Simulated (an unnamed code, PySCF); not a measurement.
Species: BNH₂ (charge 0, triplet). 
Structure (B3LYP-D3(BJ)/def2-TZVP (unnamed code) minimum search):
```
N
H 1 1.0139
B 1 1.3790 2 138.96
H 3 1.2126 1 113.47 2 -12.85
```
Charge 0, spin multiplicity 3.

Total electronic energies in hartree. Correlated levels leave the core frozen; radicals and triplets are spin-unrestricted; no spin-orbit term is included. Non-relativistic. CBS marks a two-point X^-3 extrapolation of the correlation energy; Hartree-Fock from the larger set. [CCSD(T)-MP2]/basis is that difference in the basis named.

```csv
level,program,energy (Eh)
HF/cc-pVQZ,unnamed code,-80.22425
HF-D3(BJ)/def2-TZVPD,PySCF + dftd3,-80.23579
BLYP-D4/def2-TZVPD,unnamed code + dftd4,-80.66318
BP86-D3(BJ)/def2-TZVPD,PySCF + dftd3,?
PBE0/STO-3G,unnamed code,-79.49630
PBE0/def2-SVP,unnamed code,-80.49070
PBE0/def2-TZVP,unnamed code,-80.58240
MN15/def2-TZVPD,PySCF,-80.58459
LC-wPBE-D3(BJ)/def2-TZVPD,unnamed code + dftd3,-80.62488
RPA@PBE/cc-pVQZ,unnamed code,-80.69770
MP2/aug-cc-pVDZ,unnamed code,-80.40557
MP2/def2-QZVPP,unnamed code,-80.48993
MP2/def2-QZVPPD,unnamed code,-80.49025
SCS-MP2/6-31G,unnamed code,-80.27874
SCS-MP2/cc-pVQZ,unnamed code,?
CCSD/6-31G*,unnamed code,?
CCSD/aug-cc-pVDZ,unnamed code,-80.43481
CCSD/def2-QZVPPD,unnamed code,-80.51337
CCSD(T)/def2-SVP,unnamed code,-80.35797
CCSD(T) with core electrons/cc-pwCVTZ,unnamed code,-80.60278
CCSDT(Q)/cc-pVDZ,unnamed code,-80.42875
"RI-MP2/CBS(cc-pVTZ,cc-pVQZ)+[CCSD(T)-MP2]/cc-pVDZ",unnamed code,-80.5387
"CCSD(T)/CBS(def2-TZVPPD,def2-QZVPPD)",unnamed code,-80.5364
```

Problem. Fill in the missing entries.

Solution. 
- BP86-D3(BJ)/def2-TZVPD, energy (Eh): -80.68406
- SCS-MP2/cc-pVQZ, energy (Eh): -80.49257
- CCSD/6-31G*, energy (Eh): -80.39884
